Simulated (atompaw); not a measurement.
# Building the PAW (atompaw) potential for Ra (PBE, scalar-relativistic).

Input for atompaw 4.2.0.5:

```
Ra 88
GGA-PBE scalarrelativistic loggrid 2001 logderivrange -2 5 176
7 7 6 4 0 0
7 1 0
6 2 0
0 0 0
c
c
c
c
c
c
v
c
c
c
c
c
v
c
c
c
v
c
2
3.00 2.40 2.20 1.80
y
0.6
n
y
0.5
n
y
1.6
n
custom rrkj vanderbiltortho gaussian
3 0 troulliermartins
3.00
3.00
3.00
3.00
3.00
3.00
PWSCFOUT
UPFDX 0.0125d0 UPFXMIN -7.d0 UPFZMESH 88.d0
END
```

Command:

```bash
atompaw < Ra.input > Ra.log
```

Output (summary file):

```
[... start of the log left out ...]
   Valence                  :     -872.93091088652454

 PAW parameters:
       lmax =            2
         rc =    3.0148020275862750
        irc =         1527
   rc_shape =    2.4162012504712167
    rc_vloc =    2.2084209174115261
    rc_core =    1.8070370236608611
   Vloc: Norm-conserving Troullier-Martins with l= 3;e=   0.0000E+00
   Projector type: RRKJ pseudization + Vanderbilt ortho.
   Gaussian compensation charge shape with gausstol =   1.0000E-04

 Number of basis functions     6
 No.   n  nodes  l      Energy         Cp coeff         Occ
  1    7    6    0   -0.2411979E+00  0.7480948E+00  0.2000000E+01
  2  999    7    0    0.6000000E+00  0.1661399E+01  0.0000000E+00
  3    7    5    1   -0.7413575E-01 -0.8480292E+03  0.0000000E+00
  4  999    6    1    0.5000000E+00 -0.2018652E+02  0.0000000E+00
  5    6    3    2   -0.9641899E-01  0.1233075E+03  0.0000000E+00
  6  999    4    2    0.1600000E+01  0.2090804E+00  0.0000000E+00

 Eigenvalues of overlap operator (in the basis of projectors):
    1       -1.68306904E-01
    2       -8.71363922E-02
    3        1.69626036E-02
    4        1.08477368E+01
    5        5.18883801E+01
    6        2.04071442E+03

The overlap operator has at least one negative eigenvalue!
It might be not positive definite...
Program is stopping.
This probably means that your projectors are too similar
or that your PAW basis is incomplete.
Advice: try to change your input parameters (f.i. : reference energies).
```

The run stopped because the overlap operator built from these waves and projectors is not positive definite.

The run took about 9.4 s on one core of a shared server CPU.
